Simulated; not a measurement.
The numbers below are computed, except where a source is named.
Ionisation of the bohrium ion Bh15+, [Rn] 5f6, to Bh16+, [Rn] 5f5, under several functionals. Scalar-relativistic Kohn-Sham, spin-polarised, spherical densities, point nucleus; open shells are filled with parallel spins first (spin-orbit coupling, left out, can overturn this in heavy ions); a radial shooting solver on a logarithmic mesh with Libxc functionals.

functional                                        E(Bh15+) (hartree)  Exc (hartree)  IE (eV)  -e(HOMO) (eV)  <r> HOMO (bohr)  IE error (eV)
PBE                                                      -41494.0608      -612.6913   347.01         294.65            1.096          +10.0
exchange-only LDA                                        -41463.2191      -582.1623   344.95         292.87            1.097           +7.9
LDA (Slater exchange, Perdew-Zunger correlation)         -41473.8990      -592.8918   347.01         295.15            1.095          +10.0
LDA (Slater exchange, VWN5 correlation)                  -41473.9255      -592.9178   347.08         295.13            1.095          +10.1
BP86                                                     -41497.6255      -616.2001   347.04         294.88            1.095          +10.0
OLYP                                                     -41506.2291      -625.2357   348.49         295.32            1.094          +11.5
Wu-Cohen GGA                                             -41491.5496      -610.1942   346.98         294.78            1.095          +10.0

NIST Atomic Spectra Database: 337 eV (theoretical). Closest: exchange-only LDA. The Delta-SCF values span 3.54 eV, the total energies 43.01 hartree. The highest occupied level is 6p. Open shells are spherical and high-spin; term and fine-structure splittings are not resolved. Spin-orbit splitting is averaged out at the scalar-relativistic level.

Run times: 14 timed runs behind this took 0.34 to 0.36 s of wall time each (median 0.35 s), on one thread (processor not recorded).
